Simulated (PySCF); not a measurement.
## Spinor energies of Cm(80+) (curium, charge +80)

Start: [Ne] 3s2 3p4; 3p1/2 filled at m_j = -1/2, +1/2; 3p3/2 filled at m_j = +1/2, +3/2. Calculated with PySCF 2.14 in an even-tempered Gaussian basis (17 s from 33 bohr⁻², ratio 2.4; 15 p from 43 bohr⁻², ratio 2.4; 4 d from 150 bohr⁻², ratio 2.6; 4 f from 220 bohr⁻², ratio 2.6): generalised Hartree-Fock with the X2C-1e Hamiltonian and a Gaussian nucleus; one run each with spin-orbit coupling (SO) switched off, then screened by Boettger's factors.

```tsv
spinor shell	electrons	ε, spin-free (eV)	ε, screened SO (eV)	weight of nominal j (screened SO)	rms radius, screened SO (bohr)
1s1/2	2	-136655.5	-136538.2	1.000	0.0143
2s1/2	2	-31995.1	-31953.7	1.000	0.0573
2p1/2	2	-27575.8	-31165.0	1.000	0.0478
3s1/2	2	-12711.6	-12697.6	1.000	0.140
3p1/2	2	-11456.2	-12401.6	1.000	0.131
3p3/2	2	-11456.2	-11111.1	1.000	0.147
```

(1) Where does 2p3/2 lie, and what is the 2p spin-orbit splitting (screened SO)?

```json
{"quantity": "E (hartree)", "spin-free": "-22698.67900", "screened SO": "-22832.44183"}
{"quantity": "M_J", "spin-free": "2", "screened SO": "2"}
{"quantity": "⟨J²⟩", "spin-free": "6.000", "screened SO": "6.000"}
{"quantity": "⟨L²⟩", "spin-free": "2.000", "screened SO": "3.429"}
{"quantity": "⟨S²⟩", "spin-free": "2.000", "screened SO": "1.471"}
```

Each row is a mean over spinors that exchange with the open shell spreads, by up to 52.734 eV (3s1/2).

Breit and QED terms are absent; they matter most for the inner s and p1/2 levels.

Densities and radii are taken from the X2C orbitals without a picture-change correction, which distorts them close to the nucleus.

Without spin-orbit coupling the j labels of p, d and f shells carry no meaning; the spin-free column gives the mean over the occupied spinors of each nl shell.

Results:

(1) At -26326.8 eV, 4838.1 eV above 2p1/2.

Cost: of two timed runs behind this, the shorter took 2.7 s of wall time and the longer 5.3 s, on one thread of Intel Xeon 6975P-C. The hosts were shared, so the times are rough. Work shared with other runs, such as the integrals, isn't counted.
